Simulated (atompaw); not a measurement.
Plane-wave convergence, PAW (atompaw) potential for Ra

* Element: Ra
* Generator: atompaw 4.2.0.5
* Type: PAW
* Functional: PBE
* Relativity: scalar-relativistic
* Frozen core: [Xe] 4f14 5d10
* Valence charge: 10
* Reference configuration: 6s2 6p6 6d0 7s2 7p0
* Partial waves: 6s (bound): rc 2.40 bohr; 7s (bound): rc 3.00 bohr; 6p (bound): rc 3.00 bohr; 7p (bound, empty): rc 3.00 bohr; 6d (bound, empty): rc 3.00 bohr; 6d channel at 0.7 Ry: rc 3.00 bohr
* Local potential: troulliermartins scheme with l = 3 at -0.5 Ry, radius 2.80 bohr
* Core correction: smooth core density matched at 1.85 bohr
* Augmentation charge: besselshape compensation charge, radius 2.60 bohr; PAW radius 3.00 bohr; waves and projectors: custom rrkj vanderbiltortho

The pseudo-atom Hamiltonian at the reference potential is diagonalised in spherical Bessel functions j_l(qr) that vanish at 20 bohr, with q² up to the cutoff. All-electron valence levels (Ry): 6s -2.5699, 7s -0.2412, 6p -1.2186, 7p -0.0741, 6d -0.0964.

Problem. How do the lowest levels (Ry) of each channel move with the cutoff, and are there ghosts?

Solution.

```
cutoff (Ry)     s #1     s #2     s #3     p #1     p #2    p #3     d #1    d #2    f #1  Σ f·Δε (mRy)
          8  -2.5686  -0.2563  -0.0018  -1.2175  -0.0709  0.0543  -0.0953  0.0485  0.0831          39.1
         10  -2.5697  -1.7236  -0.2402  -1.2184  -0.0727  0.0533  -0.0962  0.0483  0.0830           3.4
         12  -3.0577  -2.5693  -0.2411  -1.2184  -0.0737  0.0528  -0.0964  0.0483  0.0829           2.5
         15  -3.8154  -2.5697  -0.2411  -1.2185  -0.0740  0.0527  -0.0964  0.0483  0.0827           1.0
         18  -4.3726  -2.5699  -0.2412  -1.2186  -0.0740  0.0527  -0.0964  0.0483  0.0825           0.2
         21  -4.5198  -2.5699  -0.2412  -1.2186  -0.0740  0.0527  -0.0964  0.0483  0.0824           0.1
        400  -4.6026  -2.5699  -0.2412  -1.2186  -0.0740  0.0526  -0.0964  0.0483  0.0821           0.0
```

Result: ghost state, extra bound levels that the all-electron valence spectrum of the same l lacks: s at -62.6 eV (a true bound ghost makes a file unfit for plane-wave use); 10 mRy is reached at 10 Ry and 1 mRy at 15 Ry.

Cost: the atompaw run behind this took 9.8 s on one thread (processor not recorded).
